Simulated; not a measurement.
**Nudged elastic band run: BH₇N₂O**

The input (input.yaml):

```yaml
crystal:
  periodic: [false, false, false]
  atoms:
    - { symbol: B, position_ang: [0.068385, -0.395921, -0.265585] }
    - { symbol: H, position_ang: [0.072008, -1.04059, 0.769223] }
    - { symbol: "N", position_ang: [1.288122, -0.168225, -0.936651] }
    - { symbol: H, position_ang: [2.180487, -0.422055, -0.518921] }
    - { symbol: H, position_ang: [1.383101, 0.404698, -1.775291] }
    - { symbol: "N", position_ang: [-1.194075, 0.100988, -0.735596] }
    - { symbol: H, position_ang: [-2.066322, -0.277291, -0.368485] }
    - { symbol: H, position_ang: [-1.311744, 0.531504, -1.654856] }
    - { symbol: O, position_ang: [-0.492961, 2.267565, 1.191738] }
    - { symbol: H, position_ang: [-0.877525, 1.6517, 0.52597] }
    - { symbol: H, position_ang: [-0.529376, 1.723927, 1.999853] }
basis:
  gaussian: { orbitals: def2-SVP }
hamiltonian:
  xc: pbe
neb:
  order_check: false
  images: 5
  f_tol: 0.05
  max_iterations: 60
  final_atoms:
    - { symbol: B, position_ang: [-0.10157782, 0.46544742, -0.70948952] }
    - { symbol: H, position_ang: [-0.00053399, 0.65793721, 3.49404133] }
    - { symbol: "N", position_ang: [1.1885126, 0.04899395, -1.15593627] }
    - { symbol: H, position_ang: [1.3448126, -0.68283849, -1.84362605] }
    - { symbol: H, position_ang: [2.02453314, 0.31882281, -0.64182953] }
    - { symbol: "N", position_ang: [-1.30703531, 0.00363759, -1.33553968] }
    - { symbol: H, position_ang: [-1.30799514, -0.56035465, -2.18306409] }
    - { symbol: H, position_ang: [-2.23308455, 0.34914716, -1.09286518] }
    - { symbol: O, position_ang: [-0.12547654, 1.34761441, 0.3744145] }
    - { symbol: H, position_ang: [-1.023663, 1.64593277, 0.5894223] }
    - { symbol: H, position_ang: [0.06160801, 0.78195981, 2.73587119] }
  initial_path:
    images:
      - { positions_ang: [[0.068385, -0.395921, -0.265585], [0.072008, -1.04059, 0.769223], [1.288122, -0.168225, -0.936651], [2.180487, -0.422055, -0.518921], [1.383101, 0.404698, -1.775291], [-1.194075, 0.100988, -0.735596], [-2.066322, -0.277291, -0.368485], [-1.311744, 0.531504, -1.654856], [-0.492961, 2.267565, 1.191738], [-0.877525, 1.6517, 0.52597], [-0.529376, 1.723927, 1.999853]] }
      - { positions_ang: [[0.04498491, -0.26464252, -0.17829276], [0.05253609, -0.69749083, 1.02487771], [1.3029528, -0.11511157, -0.8884851], [2.04991872, -0.59110456, -0.69729306], [1.51842211, 0.57206007, -1.54001551], [-1.24663416, 0.07198544, -0.74544999], [-2.05308463, -0.45061663, -0.46720645], [-1.40786866, 0.63307461, -1.56537051], [-0.39414255, 2.04671851, 0.97685372], [-0.96319892, 1.74099419, 0.46542566], [-0.38378571, 1.4304333, 1.8463553]] }
      - { positions_ang: [[0.02158483, -0.13336404, -0.09100052], [0.03306419, -0.35439167, 1.28053241], [1.3177836, -0.06199814, -0.84031921], [1.91935043, -0.76015413, -0.87566511], [1.65374323, 0.73942214, -1.30474002], [-1.29919333, 0.04298287, -0.75530398], [-2.03984727, -0.62394225, -0.5659279], [-1.50399331, 0.73464522, -1.47588502], [-0.2953241, 1.82587202, 0.76196943], [-1.04887284, 1.83028837, 0.40488131], [-0.23819543, 1.1369396, 1.6928576]] }
      - { positions_ang: [[-0.00181526, -0.00208556, -0.00370828], [0.01359228, -0.0112925, 1.53618712], [1.3326144, -0.0088847, -0.79215331], [1.78878215, -0.92920369, -1.05403717], [1.78906434, 0.9067842, -1.06946453], [-1.35175249, 0.01398031, -0.76515797], [-2.0266099, -0.79726788, -0.66464934], [-1.60011797, 0.83621583, -1.38639954], [-0.19650566, 1.60502553, 0.54708515], [-1.13454675, 1.91958256, 0.34433697], [-0.09260514, 0.8434459, 1.53935991]] }
      - { positions_ang: [[-0.03506944, 0.15375877, -0.2389687], [0.00888353, 0.21178407, 2.18880519], [1.28458047, 0.01040818, -0.9134143], [1.6407923, -0.84708196, -1.31723346], [1.86755394, 0.71079707, -0.92691953], [-1.33684677, 0.01053274, -0.95528521], [-1.78707165, -0.7182968, -1.17078759], [-1.81110683, 0.6738596, -1.28855475], [-0.17282928, 1.51922182, 0.48952827], [-1.0975855, 1.82836596, 0.42603208], [-0.04120076, 0.82295053, 1.938197]] }
      - { positions_ang: [[-0.06832363, 0.30960309, -0.47422911], [0.00417477, 0.43486064, 2.84142326], [1.23654653, 0.02970107, -1.03467528], [1.49280245, -0.76496022, -1.58042975], [1.94604354, 0.51480994, -0.78437453], [-1.32194104, 0.00708517, -1.14541244], [-1.54753339, -0.63932572, -1.67692584], [-2.02209569, 0.51150338, -1.19070996], [-0.14915291, 1.43341812, 0.43197138], [-1.06062425, 1.73714936, 0.50772719], [0.01020363, 0.80245517, 2.33703409]] }
      - { positions_ang: [[-0.10157782, 0.46544742, -0.70948952], [-0.00053399, 0.65793721, 3.49404133], [1.1885126, 0.04899395, -1.15593627], [1.3448126, -0.68283849, -1.84362605], [2.02453314, 0.31882281, -0.64182953], [-1.30703531, 0.00363759, -1.33553968], [-1.30799514, -0.56035465, -2.18306409], [-2.23308455, 0.34914716, -1.09286518], [-0.12547654, 1.34761441, 0.3744145], [-1.023663, 1.64593277, 0.5894223], [0.06160801, 0.78195981, 2.73587119]] }
```

Command:

```bash
$ dft run input.yaml --threads 2 --pin off --max-ram 3072MiB --backend cpu --events-out ev --progress --plain --runs-dir out
```

Output, in part (warnings, iteration lines, the closing report on the highest movable image, with atoms numbered from 0):

```
NEB end point (image 0): max|allowed force component| = 1.200e-2 eV/Å (the criterion of neb.relax_end_points is 1.000e-2)
NEB end point (image 6): max|allowed force component| = 2.502e-2 eV/Å (the criterion of neb.relax_end_points is 1.000e-2)
NEB iter   1: max|band force component| = 1.204e1 eV/Å  barrier→ = 4.0587 eV  barrier← = 4.7175 eV  Δτ_max = 0.2000 Å  (188 SCF iters)
NEB iter   2: max|band force component| = 3.362e0 eV/Å  barrier→ = 2.3633 eV  barrier← = 3.0221 eV  Δτ_max = 0.2000 Å  (168 SCF iters)
NEB iter   3: max|band force component| = 1.573e0 eV/Å  barrier→ = 1.8216 eV  barrier← = 2.4804 eV  Δτ_max = 0.1984 Å  (166 SCF iters)
NEB iter   4: max|band force component| = 2.074e0 eV/Å  barrier→ = 1.4611 eV  barrier← = 2.1199 eV  Δτ_max = 0.0998 Å  (160 SCF iters)
NEB iter   5: max|band force component| = 1.716e0 eV/Å  barrier→ = 1.1893 eV  barrier← = 1.8481 eV  Δτ_max = 0.1002 Å  (148 SCF iters)
NEB iter   6: max|band force component| = 1.328e0 eV/Å  barrier→ = 1.0682 eV  barrier← = 1.7270 eV  Δτ_max = 0.0995 Å  (139 SCF iters)
NEB iter   7: max|band force component| = 9.625e-1 eV/Å  barrier→ = 0.9320 eV  barrier← = 1.5908 eV  Δτ_max = 0.1977 Å  (140 SCF iters)
NEB iter   8: max|band force component| = 5.805e-1 eV/Å  barrier→ = 0.7594 eV  barrier← = 1.4182 eV  Δτ_max = 0.1906 Å  (153 SCF iters)
NEB iter   9: max|band force component| = 5.656e-1 eV/Å  barrier→ = 0.6929 eV  barrier← = 1.3517 eV  Δτ_max = 0.1978 Å  (148 SCF iters)
NEB iter  10: max|band force component| = 2.168e0 eV/Å  barrier→ = 0.8596 eV  barrier← = 1.5184 eV  CI = image 3  Δτ_max = 0.2000 Å  (146 SCF iters)
NEB iter  11: max|band force component| = 1.589e0 eV/Å  barrier→ = 0.7671 eV  barrier← = 1.4259 eV  CI = image 3  Δτ_max = 0.2000 Å  (149 SCF iters)
NEB iter  12: max|band force component| = 2.077e0 eV/Å  barrier→ = 1.2788 eV  barrier← = 1.9376 eV  CI = image 3  Δτ_max = 0.1979 Å  (161 SCF iters)
NEB iter  13: max|band force component| = 1.633e0 eV/Å  barrier→ = 1.3457 eV  barrier← = 2.0045 eV  CI = image 3  Δτ_max = 0.1998 Å  (155 SCF iters)
NEB iter  14: max|band force component| = 1.185e0 eV/Å  barrier→ = 1.5809 eV  barrier← = 2.2397 eV  CI = image 3  Δτ_max = 0.1992 Å  (160 SCF iters)
NEB iter  15: max|band force component| = 1.469e0 eV/Å  barrier→ = 1.4864 eV  barrier← = 2.1452 eV  CI = image 3  Δτ_max = 0.1035 Å  (146 SCF iters)
NEB iter  16: max|band force component| = 1.013e0 eV/Å  barrier→ = 1.4652 eV  barrier← = 2.1240 eV  CI = image 3  Δτ_max = 0.1000 Å  (142 SCF iters)
NEB iter  17: max|band force component| = 1.467e0 eV/Å  barrier→ = 1.4318 eV  barrier← = 2.0906 eV  CI = image 3  Δτ_max = 0.0501 Å  (142 SCF iters)
NEB iter  18: max|band force component| = 3.539e-1 eV/Å  barrier→ = 1.4140 eV  barrier← = 2.0728 eV  CI = image 3  Δτ_max = 0.0989 Å  (141 SCF iters)
NEB iter  19: max|band force component| = 2.149e-1 eV/Å  barrier→ = 1.4078 eV  barrier← = 2.0666 eV  CI = image 3  Δτ_max = 0.0997 Å  (144 SCF iters)
NEB iter  20: max|band force component| = 5.233e-1 eV/Å  barrier→ = 1.4069 eV  barrier← = 2.0657 eV  CI = image 3  Δτ_max = 0.0497 Å  (138 SCF iters)
NEB iter  21: max|band force component| = 2.461e-1 eV/Å  barrier→ = 1.4063 eV  barrier← = 2.0651 eV  CI = image 3  Δτ_max = 0.0508 Å  (144 SCF iters)
NEB iter  22: max|band force component| = 4.685e-2 eV/Å  barrier→ = 1.4062 eV  barrier← = 2.0650 eV  CI = image 3  Δτ_max = 0.0000 Å  (276 SCF iters)
Total energy: -5806.69898906 eV, -213.3922519260 hartree
Atom 0 at    -0.057182     0.361690    -0.117392 Å, force    -0.003815     0.007178     0.001265 eV/Å
Atom 1 at    -0.075672    -0.285659     1.187842 Å, force    -0.002240    -0.007730     0.001619 eV/Å
Atom 2 at     1.150673     0.235394    -0.900971 Å, force     0.001887     0.013767    -0.003545 eV/Å
Atom 3 at     1.357515    -0.664329    -1.336728 Å, force    -0.000968    -0.007302     0.002279 eV/Å
Atom 4 at     1.999818     0.687157    -0.558888 Å, force    -0.000069    -0.002733    -0.000111 eV/Å
Atom 5 at    -1.368995     0.061370    -0.697327 Å, force     0.010941     0.002591     0.010338 eV/Å
Atom 6 at    -2.010630    -0.549721    -0.190457 Å, force    -0.002034     0.001405    -0.005393 eV/Å
Atom 7 at    -1.383652    -0.143569    -1.698411 Å, force    -0.004448    -0.005309    -0.004376 eV/Å
Atom 8 at    -0.024502     1.788749     0.673983 Å, force    -0.000022    -0.006721    -0.004129 eV/Å
Atom 9 at    -0.932895     2.122066     0.516477 Å, force    -0.001481    -0.000171     0.001475 eV/Å
Atom 10 at    -0.134376     0.763152     1.353272 Å, force     0.002248     0.005025     0.000578 eV/Å
Dipole moment:    -0.144344    -0.210155    -0.051967 e Å
```

It converged. The profile has 2 maxima (images 1, 3) with wells between them (image 2): this band takes more than one step, which may be the mechanism or a detour left from its start path. Neighbouring images differ by up to 1.7 eV, so the band resolves the path poorly. A vibrational analysis at the climbing image gives one clearly imaginary mode, 1177i cm⁻¹: a first-order saddle point. The orbitals stay closed-shell, which can raise the energy where a bond breaks towards radicals; this wasn't checked here.

Final band (atoms are numbered from 1 in the order of the input):

```json
{"image": "0", "path coordinate (Å)": "0.00", "energy (kcal/mol)": "0.0", "B1–H2 (Å)": "1.22", "O9–H11 (Å)": "0.97", "B1–O9 (Å)": "3.09"}
{"image": "1", "path coordinate (Å)": "1.83", "energy (kcal/mol)": "13.4", "B1–H2 (Å)": "1.23", "O9–H11 (Å)": "0.98", "B1–O9 (Å)": "2.82"}
{"image": "2", "path coordinate (Å)": "3.66", "energy (kcal/mol)": "1.5", "B1–H2 (Å)": "1.22", "O9–H11 (Å)": "0.98", "B1–O9 (Å)": "2.84"}
{"image": "3", "path coordinate (Å)": "5.50", "energy (kcal/mol)": "32.4", "B1–H2 (Å)": "1.46", "O9–H11 (Å)": "1.24", "B1–O9 (Å)": "1.63"}
{"image": "4", "path coordinate (Å)": "7.14", "energy (kcal/mol)": "-7.2", "B1–H2 (Å)": "2.62", "O9–H11 (Å)": "2.37", "B1–O9 (Å)": "1.39"}
{"image": "5", "path coordinate (Å)": "8.77", "energy (kcal/mol)": "-14.7", "B1–H2 (Å)": "3.45", "O9–H11 (Å)": "2.45", "B1–O9 (Å)": "1.40"}
{"image": "6", "path coordinate (Å)": "10.41", "energy (kcal/mol)": "-15.2", "B1–H2 (Å)": "4.21", "O9–H11 (Å)": "2.44", "B1–O9 (Å)": "1.40"}
```

Time of the run: 2.5 min on 2 threads of Arm Neoverse V1, on a shared host, peak memory 0.12 GiB.
